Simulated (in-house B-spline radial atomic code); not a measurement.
## RPA and G0W0 on LC-wPBE: Lv⁴⁺

Configuration [Rn] 5f14 6d10 7s2, mean-field start LC-wPBE. Computed with an all-electron radial atomic-structure program (B-spline basis): all electrons, scalar-relativistic (spin-free one-electron X2C), finite nucleus, each spin shell either full or empty, empty states to l = 9 with an (l + 1/2)⁻⁴ tail; G0W0 by contour deformation at full frequency.

The configuration is carried over from the isoelectronic series.

Without the two-electron picture change, the correlation of inner shells comes somewhat too large for so heavy an element.

Command:
```bash
python run_gw.py task.json out
```
Settings (radii: box in bohr, nucleus in fm):
```
Z                        116
electrons                112
configuration            [Rn] 5f14 6d10 7s2
hamiltonian              x2c
method                   lc_wpbe
lmax                     9
rms_radius               6.12259
spin_polarised           False
box_radius               11.96
intervals                66
ion_configuration        [Rn] 5f14 6d10 7s1
```

Time taken, with all properties: 15 s on 1 thread of AMD EPYC 9R45 96-Core Processor, with other jobs on the host.

Energies (hartree):

```json
{"term": "mean-field total", "value": "-51794.28248"}
{"term": "Hartree-Fock functional on these orbitals", "value": "-51774.20892"}
{"term": "direct second order", "value": "-12.439"}
{"term": "second-order exchange", "value": "2.9715"}
{"term": "SOSEX correction", "value": "2.8348"}
```

Q: What is the RPA correlation energy, and what remains with SOSEX?

A: RPA gives -11.079 hartree (-2.69 eV per electron); RPA + SOSEX gives -8.2442, and the second-order doubles -9.4677 hartree (no singles). SOSEX takes back 26 % of the RPA value.

Quasi-particle levels (eV):

```json
{"level": "7s", "occupied": "yes", "mean field": "-60.77", "Σx - vxc": "-0.22", "Σc": "?", "QP weight": "?", "G0W0": "?"}
{"level": "6d", "occupied": "yes", "mean field": "-68.14", "Σx - vxc": "-2.70", "Σc": "-0.66", "QP weight": "0.961", "G0W0": "-71.50"}
{"level": "7p", "occupied": "no", "mean field": "-33.18", "Σx - vxc": "1.56", "Σc": "-1.30", "QP weight": "0.979", "G0W0": "-32.92"}
```

G0W0 = mean field + (Σx - vxc) + Σc, with Σc (partial-wave tail included) taken at the quasi-particle energy. Only the outer levels were computed. Levels of low weight are left out.

Q: Where does G0W0 put 7s?

A: At -62.97 eV, with Σc = -1.98 eV and a quasi-particle weight of 0.971.

Q: What does it cost to remove one electron (to [Rn] 5f14 6d10 7s1) by differences of total energies, each species on its own start (correlation terms add to the Hartree-Fock functional)?

A: LC-wPBE 61.92 eV, Hartree-Fock functional 60.48 eV, + RPA 62.70 eV, + RPA + SOSEX 62.28 eV, + second order 63.60 eV.
